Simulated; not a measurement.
The numbers below are computed, except where a source is named.
Correlation energies from several functionals, in hartree. Species: Am [Rn] 5f7 7s2; Zn [Ar] 3d10 4s2. Code: a radial shooting solver on a logarithmic mesh with Libxc functionals. Model: non-relativistic Kohn-Sham, exchange-only B88, spin-polarised, spherical densities, point nucleus. Every spin shell is full or empty, so the densities are truly spherical. Functionals are evaluated on that one density, not self-consistently.

functional       Am       Zn
PW92        -10.014  -2.6512
Wigner      -5.0408  -1.5839
LYP         -5.1554  -1.4293
P86         -6.6996  -1.5937
PW91        -6.3929  -1.5193
TPSS        -5.9669  -1.4035
revTPSS     -6.0152  -1.4278
SCAN        -6.0388  -1.4240
r2SCAN      -6.0508  -1.4329
Tao-Mo      -5.8524  -1.3343

Timing: of two timed runs behind this, the shorter took 0.26 s of wall time and the longer 0.49 s, on one thread (processor not recorded).
